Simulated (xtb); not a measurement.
ClRb, charge +1, doublet, at a GFN2-xTB geometry (such geometries of metal compounds can be far from the true shape) (a state made from the parent by changing its charge; the spin is typed, not shown lowest); GFN2-xTB with ALPB(water) run with xtb.

A correct input:

The xtb input:
```
$ xtb mol.xyz --gfn 2 --chrg 1 --uhf 1 --alpb water --json

# file mol.xyz
2

Rb    -0.00000000    -0.00000000    -1.02590000
Cl     0.00000000     0.00000000     2.23284117
```

It converges to -4.40209 Eh.

Edit:
```diff
-$ xtb mol.xyz --gfn 2 --chrg 1 --uhf 1 --alpb water --json
+$ xtb mol.xyz --gfn 3 --chrg 1 --uhf 1 --alpb water --json
```

**Question.** What does the program do after this edit?

**Answer.** --gfn 3 names no method. The program accepts it and gives the same energy as the correct input, -4.40209 Eh, so here the slip does no harm.

Edit:
```diff
-$ xtb mol.xyz --gfn 2 --chrg 1 --uhf 1 --alpb water --json
+$ xtb mol.xyz --gfn 2 --chrg 1 --uhf 1 --alpb benzeene --json
```

**Question.** What does the program do after this edit?

**Answer.** The solvent name is misspelt. The program stops before any SCF cycle: `-1- solv_model_loadInternalParam: solvent: 'benzeene' is not parametrized`.

Edit:
```diff
 2
-
```

**Question.** Predict the outcome of the edited job.

**Answer.** The XYZ file lacks its comment line. The program stops before any SCF cycle: `-1- Error: Atom number missmatch in xyz file`.

Edit:
```diff
 # file mol.xyz
-2
+3
```

**Question.** What happens when this is run?

**Answer.** The first line of the XYZ file counts one atom too many. The program stops before any SCF cycle: `-1- Error: Atom number missmatch in xyz file`.
